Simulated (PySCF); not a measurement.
**Polarisability and C₆ of Rn (radon, neutral)**

[Rn], closed-shell 1S. All numbers are calculated (PySCF 2.14, the spin-free X2C one-electron Hamiltonian (Gaussian nucleus), in aug-cc-pwCVTZ-DK3 with one added diffuse shell each of s, d, f type (12s10p9d6f1g, 138 functions)). Coupled (time-dependent) response in atomic units; α is the mean over directions.

```csv
method,mean α (bohr³),C₆ (like pair),S(−4)
UHF,32.77,400.3,176.8
```

S(−4) is the Cauchy moment in α(ω) = α(0) + S(−4) ω² + …

Reference α: 35 ± 2 bohr³ (recommended; Schwerdtfeger and Nagle, table of static dipole polarizabilities (2023 update)). Published C₆: 408.0 (Gould and Bucko (2016)).

α(iu) at UHF:

| u (hartree) | α(iu) (bohr³) |
| --- | --- |
| 0 | 32.77 |
| 0.0500 | 32.34 |
| 0.100 | 31.13 |
| 0.200 | 27.25 |
| 0.300 | 22.90 |
| 0.500 | 15.79 |
| 0.750 | 10.39 |
| 1.00 | 7.345 |
| 1.50 | 4.332 |
| 2.00 | 2.940 |
| 3.00 | 1.673 |
| 5.00 | 0.7756 |

A single London oscillator, α(iu) = α/(1 + u²/ω²), gives C₆ = (3/4) ω α². Matching the computed C₆ needs ω = 4 × 400.3 / (3 × 32.77²) = 0.497 hartree.

Spin-orbit coupling, which splits the p, d and f shells strongly at this Z, is absent.
